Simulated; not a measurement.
Consider the ligand exchange at the Si–O bond: `O=CO[SiH3]` + `C[SiH2][TeH]` → `C[SiH2][Te][SiH3]` + `O=CO`.

Isolated molecules relaxed with PBE0-D4/def2-TZVP; ΔE leaves out vibrations. CCSD(T)/CBS is the MP2 limit (def2-TZVPP, def2-QZVPP) plus CCSD(T) − MP2 in def2-TZVPP, frozen cores. This one scheme is used for every species. DFT in def2-TZVPP. Elements past krypton have def2 core potentials. For Te outer-core shells are correlated without core-valence functions, which leaves a few kJ/mol of doubt a bond. One conformer a species, not always the lowest.

(1) Is it downhill or uphill in electronic energy at CCSD(T)/CBS, and by how much? (An estimate is asked.)

(2) What do these levels give: LDA (SPW92), PBE-D4, revPBE-D4, CAM-B3LYP-D4, ωB97X-V, ωB97M-V, PBE0, r2SCANh, HF/def2-SVP, CCSD/def2-SVP, MP2/def2-QZVPP, MP2/CBS(def2)? (Estimate.)

(3) What do rigid-rotor, harmonic-oscillator terms from PBE0-D4/def2-TZVP frequencies (298.15 K, 1 bar) make of the CCSD(T)/CBS value? (Best estimate.)

Largest T1 diagnostic among the species: 0.016.

## Answers

(1) The calculation gave: Uphill: ΔE = +13.4 kJ/mol.

(2) Computed: LDA (SPW92) 5.6, PBE-D4 -1.7, revPBE-D4 -1.1, CAM-B3LYP-D4 23.5, ωB97X-V 16.4, ωB97M-V 16.2, PBE0 4.4, r2SCANh 11.8, HF/def2-SVP 24.0, CCSD/def2-SVP 15.9, MP2/def2-QZVPP 9.4, MP2/CBS(def2) 6.7 kJ/mol.

(3) The calculation gave: ΔZPE = +9.0 kJ/mol, ΔH = +23.6 kJ/mol, ΔS = 14 J/(mol·K), ΔG = +19.3 kJ/mol. Modes under 50 cm⁻¹ make the entropy rough.

The D4 term adds −6.7 kJ/mol with B3LYP and −4.0 kJ/mol with PBE0; it sums over pairs of atoms, weighted by their polarisabilities, and B3LYP, whose exchange is more repulsive, gets the larger term. In def2-TZVPP, CCSD(T) changes the Hartree–Fock value by −15.7 kJ/mol (the triples alone add −3.1 kJ/mol) and MP2 changes it by −22.5 kJ/mol.

B3LYP here is the variant with VWN-RPA as its local correlation; programs differ in this.

Wall times of runs on species here (5 to 12 atoms): revPBE-D4/def2-TZVPP single point (4 runs), 1.1 to 2.7 s each on 2 to 4 threads; PBE0-D4/def2-TZVPP single point (4 runs), 1.6 to 3.6 s each on 2 to 4 threads; B3LYP-D4/def2-TZVPP single point (4 runs), 2 to 5.5 s each on 2 to 4 threads; wB97M-V/def2-TZVPP single point (4 runs), 4.5 to 14 s each on 2 to 4 threads; MP2/def2-QZVPP single point (3 runs), 14 to 25 s each on 2 to 4 threads; CCSD(T)/def2-QZVPP single point, 8 min on 2 threads. They ran on AMD EPYC or Arm Neoverse V2 (where recorded). Some hosts were shared, and the program was a development build.
